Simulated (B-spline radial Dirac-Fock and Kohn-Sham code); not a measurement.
## How the binding energies of No⁵¹⁺ add up

System: No⁵¹⁺ in the configuration [Kr] 4d10 4f5; nuclear rms radius 5.8989 fm (A = 259).

Model: Dirac-Fock energy differences between relaxed states, corrected for Breit and QED terms. Program: a radial atomic solver. The model has no electron correlation. Energies are counted from the vacuum level.

All terms are in eV, carry their sign (relaxation lowers the binding energy) and add up to the binding energy; ⟨r⟩ is the mean radius of the orbital in the initial state.

```csv
subshell,−ε (Koopmans),relaxation,Breit,QED,binding energy,⟨r⟩ (bohr)
1s,152817.5,-85.27,-693.76,-372.24,151666.3,0.012
2s,31880.7,-39.58,-92.73,-66.22,31682.2,0.048
2p1/2,30918.3,-46.15,-153.13,-9.07,30709.9,0.038
2p3/2,24423.5,-37.82,-74.98,-9.51,24301.2,0.050
3s,10136.0,-14.16,-20.37,-15.67,10085.8,0.125
3p1/2,9697.7,-15.71,-33.22,-2.68,9646.1,0.116
3p3/2,8128.7,-12.39,-15.74,-2.79,8097.8,0.136
3d3/2,7462.8,-15.47,-14.49,0.90,7433.7,0.117
3d5/2,7167.5,-14.37,-9.96,0.21,7143.4,0.123
4s,4311.3,-2.75,-6.22,-4.78,4297.6,0.260
4p1/2,4106.5,-2.98,-9.84,-0.78,4092.9,0.255
4p3/2,3624.2,-2.17,-4.47,-0.87,3616.7,0.287
4d3/2,3306.9,-2.52,-3.92,0.24,3300.7,0.277
4d5/2,3217.5,-2.24,-2.60,0.04,3212.7,0.286
4f,2831.9,-2.85,-0.91,0.21,2828.4,0.263
```

For the deepest level, K (1s), the Breit terms make up -0.457 % of the binding energy, QED -0.245 % and orbital relaxation -0.056 %.

Going to the tabulated ground configuration of the next ion removes an electron from N6,7 (4f), computed at 2828.4 eV. NIST lists 2760 ± 140 eV as the ionisation energy of this species (theoretical), -68.40 eV from the computed value, within the stated uncertainty.
